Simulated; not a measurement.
Calculated with an electronic-structure code (gas phase, PBE0-D4/def2-TZVP geometries, no zero-point term in ΔE). CBS: MP2 limit from def2 TZ/QZ plus the TZ coupled-cluster correction, frozen cores. This one scheme is used for every species. DFT in def2-TZVPP. B3LYP here is the variant with VWN-RPA as its local correlation; programs differ in this. def2 core potentials past Kr. For Te outer-core shells are correlated without core-valence functions, which leaves a few kJ/mol of doubt a bond. Each species was taken in one conformer, which may not be the lowest.

`C[SiH2][Te]B(O)O` → `OB(O)[TeH]` + `C[SiH]`  (silylene formation by 1,1-elimination)

```tsv
level	ΔE (kcal/mol)	difference from CCSD(T)/CBS
r2SCAN-D4	76.6	2.9
B3LYP-D4	71.1	-2.6
PBE	70.0	-3.7
B3LYP	66.7	-7.0
MP2/def2-TZVPP	77.7	4.0
SCS-MP2/def2-TZVPP	73.8	0.1
CCSD/def2-TZVPP	70.0	-3.7
HF/def2-QZVPP	68.1	-5.6
SCS-MP2/def2-QZVPP	75.2	1.5
MP2/CBS(def2)	80.2	6.5
CCSD(T)/CBS	73.7	0
```

Largest T1 diagnostic among the species: 0.012.

The D4 term adds +4.4 kcal/mol with B3LYP and +2.5 kcal/mol with PBE0; it sums over pairs of atoms, weighted by their polarisabilities, and B3LYP, whose exchange is more repulsive, gets the larger term. From PBE to PBE0 (25 % exact exchange), in def2-TZVPP and without D4, ΔE moves by +3.3 kcal/mol.

CCSD(T)/CBS has its own doubt, a few kJ/mol and more with outer-core shells, so smaller differences from it don't rank the levels.

Wall-clock times of runs on species here (6 to 13 atoms): r2SCAN-D4/def2-TZVPP single point (3 runs), 1.6 to 4.3 s each on 2 threads, plus one NVIDIA H100 GPU for one of the runs; CCSD(T)/def2-QZVPP single point, 3.9 min on 2 threads. The processor was AMD EPYC 7R13 (where recorded). Some hosts and some GPUs were shared, and the program was a development build.
